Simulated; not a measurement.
Species: Er2+. Configuration: [Kr] 4d10 4f12 5s1.75 5p6 6s0.25 (fractional occupations, a model configuration).

Method: Dirac Kohn-Sham, LDA (Slater exchange, Perdew-Wang correlation), spin-unpolarised, spherical densities, finite nucleus; open shells fill j = l - 1/2 first; Fermi nuclear charge, rms radius 5.2516 fm; computed with a radial shooting solver on a logarithmic mesh with Libxc functionals.

Energy parts (hartree):
total: -13088.9664
kinetic: 14439.8217
electron-nucleus: -32352.9447
Hartree: 5094.6665
exchange-correlation: -270.5099

Orbitals (lengths in bohr, moments of r in powers of bohr):
| orbital | occ. | eigenvalue (hartree) | <r> |
|---|---|---|---|
| 1s1/2 | 2 | -2104.216 | 0.02039 |
| 2s1/2 | 2 | -353.8450 | 0.08595 |
| 2p1/2 | 2 | -337.2317 | 0.07149 |
| 2p3/2 | 4 | -303.5760 | 0.07877 |
| 3s1/2 | 2 | -79.70698 | 0.2251 |
| 3p1/2 | 2 | -72.38831 | 0.2148 |
| 3p3/2 | 4 | -65.32209 | 0.2285 |
| 3d3/2 | 4 | -52.73920 | 0.2013 |
| 3d5/2 | 6 | -51.19323 | 0.2056 |
| 4s1/2 | 2 | -16.16906 | 0.5085 |
| 4p1/2 | 2 | -13.24359 | 0.5174 |
| 4p3/2 | 4 | -11.64728 | 0.5492 |
| 4d3/2 | 4 | -6.81909 | 0.5778 |
| 4d5/2 | 6 | -6.52915 | 0.5892 |
| 5s1/2 | 1.75 | -2.49847 | 1.249 |
| 5p1/2 | 2 | -1.70183 | 1.404 |
| 5p3/2 | 4 | -1.49862 | 1.511 |
| 4f5/2 | 6 | -0.73136 | 0.8044 |
| 4f7/2 | 6 | -0.69120 | 0.8224 |
| 6s1/2 | 0.25 | -0.57480 | 3.253 |

The highest occupied level is 6s1/2 at -15.641 eV. The density falls to 0.001 e/bohr^3 at r = 3.56 bohr.

Cost: the run behind this took 0.16 s (wall time) on one thread (processor not recorded).
